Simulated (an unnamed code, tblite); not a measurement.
Removing and adding an electron: CH₇B₃O (relaxed from a model of B3H7(CO), whose bonding it doesn't keep). The state is a singlet with charge 0. Geometry: PBE0-D4/def2-SVP. The unnamed code, gas phase; energy differences of separate SCF runs; the oxidised species was run as a doublet alone; the reduced species was run as a doublet alone.

```
atom   x (Å)   y (Å)   z (Å)
  B1  -0.362   0.075   1.122
  B2  -1.074   0.045  -0.490
  H3  -1.436   0.675   0.621
  B4   0.643  -0.574  -0.272
  C5   1.587   0.545  -0.717
  O6   2.280   1.373  -1.045
  H7   1.242  -1.217   0.568
  H8  -0.723  -0.787   1.884
  H9   0.262   1.011   1.576
 H10  -1.867  -0.836  -0.711
 H11  -1.000   0.958  -1.285
 H12   0.446  -1.269  -1.251
```

The xTB rows come from tblite.

(1) Estimate orbital energies and vertical ionisation energies and electron affinities at: GFN1-xTB; GFN2-xTB; PBE-D4/def2-TZVP; PBE-D4/def2-TZVPD; r2SCAN-D4/def2-TZVP; r2SCAN-D4/def2-TZVPD; PBE0-D4/def2-TZVP; PBE0-D4/def2-TZVPD.

Results:

(1) 
```tsv
level	−HOMO (eV)	vertical IE (eV)	−LUMO (eV)	vertical EA (eV)	HOMO–LUMO gap (eV)	IE − EA (eV)	remarks
GFN1-xTB	12.05	15.14	8.75	4.84	3.30	10.30	–
GFN2-xTB	10.36	13.43	7.39	3.63	2.97	9.79	–
PBE-D4/def2-TZVP	7.39	10.55	2.97	–	4.42	–	–
PBE-D4/def2-TZVPD	7.40	–	2.99	-0.02	4.41	–	HOMO above zero (-1 doublet)
r2SCAN-D4/def2-TZVP	7.72	10.72	2.76	–	4.95	–	–
r2SCAN-D4/def2-TZVPD	7.72	–	2.77	-0.09	4.95	–	HOMO above zero (-1 doublet)
PBE0-D4/def2-TZVP	8.75	10.95	1.93	–	6.82	–	–
PBE0-D4/def2-TZVPD	8.75	–	1.95	-0.07	6.80	–	HOMO above zero (-1 doublet)
```

   A HOMO above zero means that the electron is unbound at that level or that self-interaction error raises the level; the energy of removing that electron tells which. Raw xTB energy differences between charge states are shifted by several eV; the methods need an empirical correction for them. A negative affinity means that the extra electron isn't bound; its size then hangs on the basis.

Time and hardware: 18 timed runs behind this (inputs of 12 atoms), on Arm Neoverse V2. Among them: PBE0-D4/def2-TZVP single point in the unnamed code (2 runs), 1.4 to 7.5 s each on 4 threads; PBE-D4/def2-TZVPD single point in the unnamed code (2 runs), 1.9 to 17 s each on 4 threads; r2SCAN-D4/def2-TZVPD single point in the unnamed code (2 runs), 3.6 to 24 s each on 4 threads. Each time covers all that its run computed. The hosts were shared, so the times are rough. The unnamed code was a development build.
